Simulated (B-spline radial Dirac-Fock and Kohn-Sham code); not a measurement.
Auger decay of the 4f5/2 hole in Bh²⁺

System: Bh²⁺ in the configuration 1s2 2s2 2p6 3s2 3p6 3d10 4s2 4p6 4d10 4f14 5s2 5p6 5d10 5f14 6s2 6p6 6d4 7s1 (predicted ground configuration).

The run's input, task.json:

```json
{"items": [{
  "Z": 107,
  "q": 2,
  "cfg": [[1, 0, 2], [2, 0, 2], [2, 1, 6], [3, 0, 2], [3, 1, 6], [3, 2, 10], [4, 0, 2], [4, 1, 6], [4, 2, 10], [4, 3, 14], [5, 0, 2], [5, 1, 6], [5, 2, 10], [5, 3, 14], [6, 0, 2], [6, 1, 6], [6, 2, 4], [7, 0, 1]],
  "A": 270,
  "rrms": 5.9733,
  "do": ["binding", "quiet", "decay"],
  "holes": ["K", "L1", "L2", "L3", "M1", "M2", "M3", "M4", "M5", "N1", "N2", "N3", "N4", "N5", "N6", "N7"]
}]}
```

Command: `python xray_run.py task.json out`

Level of theory: independent-particle radiative and Coulomb Auger rates from relativistic LDA hole-state orbitals, with Dirac-Fock energies; an atomic code on a B-spline grid. Kinetic energies are configuration averages from the vacuum level; the two-hole energies are estimated from single-hole states.

```
transition  kinetic energy (eV)  width (meV)  share (%)
   N6-O2O5                35.26         46.6        3.7
   N6-O1O6                108.9         97.5        7.7
   N6-O1O7                113.1         25.6        2.0
   N6-O3O4                165.6         37.8        3.0
   N6-O2O6                210.0         89.3        7.1
   N6-O3O6                361.5          132       10.4
   N6-O4O6                511.2          118        9.3
   N6-O5O6                531.8          179       14.2
   N6-O6O6                705.3          123        9.7
   N6-O6O7                708.9          201       15.9
```

The listed channels hold 83 % of the non-radiative rate. Summed by principal shells, of 1.26 eV in all: NOO 90.9 %, NOP 8.9 %.

Values without a named source are computed, but for edge energies of neutral atoms, which are taken from tables.
